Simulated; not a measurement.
Results of a calculation; reference values are marked as such.
Am78+, configuration [Ne] 3s2 3p5.

Level of theory: scalar-relativistic Kohn-Sham, PBE, spin-polarised, spherical densities, finite nucleus; open shells are filled with parallel spins first (spin-orbit coupling, left out, can overturn this in heavy ions); Fermi nuclear charge, rms radius 5.9048 fm (a radial shooting solver on a logarithmic mesh with Libxc functionals).

Energy parts (hartree):
| part | energy |
|---|---|
| total | -22549.3162 |
| kinetic | 28121.0598 |
| electron-nucleus | -52334.2047 |
| Hartree | 1903.4088 |
| exchange-correlation | -239.5801 |

Orbitals (lengths in bohr, moments of r in powers of bohr):
orbital  occ.  eigenvalue (hartree)      <r>      <r^2>
1s up       1             -4870.085  0.01301  0.0002388
1s down     1             -4869.898  0.01301  0.0002388
2s up       1             -1126.333  0.05417   0.003494
2s down     1             -1126.209  0.05417   0.003493
2p up       3             -971.6087  0.05076   0.003154
2p down     3             -971.4295  0.05076   0.003153
3s up       1             -445.3601   0.1331    0.02024
3s down     1             -444.8748   0.1331    0.02025
3p up       3             -401.0731   0.1352    0.02118
3p down     2             -400.5927   0.1353    0.02119

The highest occupied level is 3p down at -10900.7 eV. The spin density at the nucleus is -110.3 e/bohr^3 (1s -223.8, 2s 59.3, 3s 54.2). For comparison, the ionisation energy in NIST's Atomic Spectra Database is 10650 eV (theoretical). In exact Kohn-Sham theory the highest level is minus the ionisation energy; the functional's error, spin-orbit coupling or QED terms that a run lacks, the filling of open shells and the uncertainty of a tabulated value can all part the two. The density falls to 0.001 e/bohr^3 at r = 0.44 bohr. Summed over all electrons, <r^2> = 0.1728 bohr^2, which gives a Langevin (diamagnetic) susceptibility term of -0.137 x 10^-6 cm^3/mol.

Cost: the run behind this took 0.12 s of wall time on one thread (processor not recorded).
